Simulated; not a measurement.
All-electron atom: In+ in [Kr] 4d10 5s1.75 4f0.25 (fractional occupations, a model configuration). Calculated with a radial shooting solver on a logarithmic mesh with Libxc functionals: scalar-relativistic Kohn-Sham, MS2 meta-GGA, spin-polarised, spherical densities, finite nucleus; open shells are filled with parallel spins first (spin-orbit coupling, left out, can overturn this in heavy ions); meta-GGA in the generalised Kohn-Sham scheme; Fermi nuclear charge, rms radius 4.6156 fm.

Normalised radial functions P(r) = r R(r), r in bohr:

```
   r/bohr * 4p up, o 4d down, + 5s up (the largest magnitude, 1.13, reaches the edge; | marks zero, & curves that meet)
  0.00236                             &+
 0.003875                             &+
 0.006414                             o*+
  0.01053                             o*+
  0.01744                             o +*
  0.02863                             o+    *
   0.0474                            +| o      *
  0.07783                          +  |   o     *
   0.1278                           + |*       o
   0.2116                *            |   +       o
   0.3474                    *        |  + o
   0.5751               o      +      |                  *
   0.9444     o                    +  |                          *
    1.563              o              |         *   +
    2.567                        o    |*              +
    4.216                            o*     +
    6.978                             &+
    11.46                             &
    18.97                             &
    31.15                             &
```

4p up: eigenvalue -89.035 eV, 2 radial nodes at r = 0.133, 0.418 bohr, <r> = 0.922 bohr, 90 % of the charge inside 1.36 bohr. 4d down: eigenvalue -28.118 eV, 1 radial node at r = 0.402 bohr, <r> = 1.17 bohr, 90 % of the charge inside 1.84 bohr. 5s up: eigenvalue -16.394 eV, 4 radial nodes at r = 0.0372, 0.148, 0.400, 1.02 bohr, <r> = 2.46 bohr, 90 % of the charge inside 3.61 bohr.

The run behind this took 0.3 s (wall time) on one thread (processor not recorded).
